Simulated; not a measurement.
Trial structure: [HfCl3(OH)]+ (intended: bonds Hf1–Cl2, Hf1–Cl3, Hf1–Cl4, Hf1–O5, O5–H6), positions of Cl3 and O5 exchanged.

```xyz
6

Hf     0.3546     0.0423    -0.0460
Cl     2.2978     0.9115    -0.7600
Cl    -1.2338     0.9533    -0.0049
Cl    -0.0644    -1.7801    -1.2879
O      0.7760    -0.7429     2.0102
H     -2.1302     0.6158     0.0886
```
Charge +1, spin multiplicity 2.

### Question
Where does a relaxation with PBE0/def2-TZVP with def2 ECPs, unrestricted as run take it?

### Answer
After 36 energy evaluations the energy has fallen by 250.8 kcal/mol and it keeps the bonding that the shown geometry already has, which is not the intended one. The end point (Cs): minimum.

Final geometry:
```xyz
6

Hf     0.5436    -0.2837    -0.1797
Cl     2.3676     1.0361    -0.5346
Cl    -1.6685     1.1301    -0.3991
Cl     0.3896    -2.1946    -1.4123
O      0.4402    -0.7304     1.6946
H     -2.0725     1.0424     0.8311
```

Another start of this set ends 38.0 kcal/mol lower at this level (the intended structure, bonds Hf1–Cl2, Hf1–Cl3, Hf1–Cl4, Hf1–O5, O5–H6; Cs). At the end point <S²> = 0.76. Spin–orbit coupling is left out, which matters for heavy atoms. The multiplicity was held at 2; other spin states were not compared, and one may lie lower. Bonds are judged by distance (1.2 times the sum of covalent radii, 1.32 for bridging hydrogen, 1.5 where pieces are held stiffly; atoms across a flat four-ring of two O, N, S or halogen bridges, and doubly bridged s-block atoms, are not joined).
